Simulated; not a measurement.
Reactions of CH₄BrInO, SMILES `[OH][InH][CH2]Br`.

Calculated with an electronic-structure code (gas phase, PBE0-D4/def2-TZVP geometries, no zero-point term in ΔE). CBS: MP2 limit from def2 TZ/QZ plus the TZ coupled-cluster correction, frozen cores. This one scheme is used for every species, atoms too. For atomizations the MP2-based limit and the directly extrapolated one differ by several kJ/mol either way, and by 10 to 25 for some Ge, Se and Sn compounds, so smaller differences from it don't rank the levels. DFT in def2-TZVPP. B3LYP here is the variant with VWN-RPA as its local correlation; programs differ in this. Open shells (•) are unrestricted, without spin–orbit coupling. Spin–orbit coupling would lower the free atoms: a little for C, O; clearly for Br; strongly for In. Elements past krypton have def2 core potentials. For Br, In outer-core shells are correlated without core-valence functions, so the limit isn't a true one: a few kJ/mol of doubt a bond, and 10 to 20 or more in all where bonds break to atoms. Scalar relativity is left out up to krypton. One conformer a species, not always the lowest. Close contacts that the SMILES don't draw, and that count in the energies: Br···In 3.07 Å in `[CH3][InH][CH2]Br`.

```tsv
reaction	B2PLYP (kcal/mol)	HF/CBS(def2) (kcal/mol)	B3LYP-D4 (kcal/mol)	ωB97X-V (kcal/mol)	CCSD(T)/CBS(def2) (kcal/mol)
`[OH][InH][CH2]Br` + CH₄ → `C[CH2][InH][OH]` + HBr	1.0	0.9	0.9	0.5	0.8
`[OH][InH][CH2]Br` → Br• + C• + 4 H• + In• + O•	557.6	386.7	560.7	569.8	574.6
`[OH][InH][CH2]Br` + `CBO` → `OBCCBr` + `[OH][InH2]`	5.4	3.2	4.2	3.5	5.8
`[OH][InH][CH2]Br` + CH₄ → `[CH3][InH][CH2]Br` + H₂O	15.8	16.0	15.5	15.0	13.5
`[OH][InH][CH2]Br` + H₂ → `[OH][InH2]` + `CBr`	-10.9	-17.1	-10.8	-11.1	-7.9
`[OH][InH][CH2]Br` → `[CH2]Br`• + `[OH][InH]`•	57.9	37.3	55.7	63.1	65.6
`[OH][InH][CH2]Br` + `FC[SiH3]` → `FC[SiH2]CBr` + `[OH][InH2]`	-3.9	-4.7	-5.2	-5.4	-3.4
`[OH][InH][CH2]Br` + CH₃NH₂ → `C[NH][InH][OH]` + `CBr`	-7.7	-8.1	-7.6	-7.6	-7.2
`[OH][InH][CH2]Br` + HBr → `[OH][InH][Br]` + `CBr`	-38.6	-45.2	-38.3	-38.4	-37.0
`[OH][InH][CH2]Br` + `N[SiH3]` → `[OH][InH][NH][SiH3]` + `CBr`	-12.2	-13.9	-11.8	-12.1	-12.1
```

Largest T1 diagnostic: 0.021, for `[OH][InH]`•.

Wall-clock times of runs on species here (2 to 11 atoms): PBE0-D4/def2-TZVPP single point (20 runs), 0.05 to 6 s each on 2 to 4 threads; wB97X-V/def2-TZVPP single point (20 runs), 0.15 to 15 s each on 2 to 4 threads; PBE0-D4/def2-TZVP relaxation (20 runs), 0.15 to 70 s each on 2 to 4 threads, plus one NVIDIA H100 GPU for one of the runs; PBE0-D4/def2-TZVP vibrational analysis (16 runs), 0.15 s to 2.3 min each on 2 to 4 threads. They ran on various AMD EPYC, Arm Neoverse and Intel Xeon processors (where recorded). Some hosts and some GPUs were shared, so the times are rough. The program was a development build.
